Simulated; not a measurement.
Results of a calculation; reference values are marked as such.
Species: neutral dubnium. Configuration: [Rn] 5f13 6d4 7s2 (not the ground configuration). Level of theory: scalar-relativistic Kohn-Sham, BLYP, spin-polarised, spherical densities, point nucleus; open shells are filled with parallel spins first (spin-orbit coupling, left out, can overturn this in heavy ions) (a radial shooting solver on a logarithmic mesh with Libxc functionals).

Radial electron density D(r) = 4 pi r^2 rho(r):

```
   r/bohr * D(r) (the largest magnitude, 215, reaches the edge; | marks zero)
 0.002325 |                          *
 0.002728 |                             *
 0.003201 |                                *
 0.003757 |                                   *
 0.004373 |                                     *
 0.005132 |                                       *
 0.006023 |                                        *
 0.007068 |                                        *
 0.008294 |                                      *
 0.009656 |                                     *
  0.01133 |                                   *
   0.0133 |                                  *
   0.0156 |                                  *
  0.01831 |                                     *
  0.02132 |                                          *
  0.02502 |                                               *
  0.02936 |                                                    *
  0.03445 |                                                      *
  0.04043 |                                                    *
  0.04707 |                                                *
  0.05523 |                                           *
  0.06481 |                                           *
  0.07606 |                                               *
  0.08926 |                                                    *
   0.1047 |                                                     *
   0.1219 |                                                *
   0.1431 |                                       *
   0.1679 |                                   *
   0.1971 |                                     *
   0.2313 |                                        *
   0.2692 |                                      *
   0.3159 |                            *
   0.3708 |                   *
   0.4351 |               *
   0.5106 |               *
   0.5944 |              *
   0.6975 |            *
   0.8186 |         *
   0.9606 |      *
    1.127 |    *
    1.312 |   *
     1.54 |  *
    1.807 | *
    2.121 |*
    2.489 |*
    2.921 *
      3.4 *
     3.99 *
    4.682 *
    5.495 *
    6.448 *
    7.507 *
    8.809 *
    10.34 *
```

D(r) has 5 maxima, at r = 0.00627, 0.0345, 0.0990, 0.237, 0.540 bohr, and minima at 0.0137, 0.0613, 0.171, 0.468 bohr, inside which lie 1.79, 10.64, 30.26, 63.20 electrons.

Cost: the calculation behind this took 0.47 s (wall time) on one thread (processor not recorded).
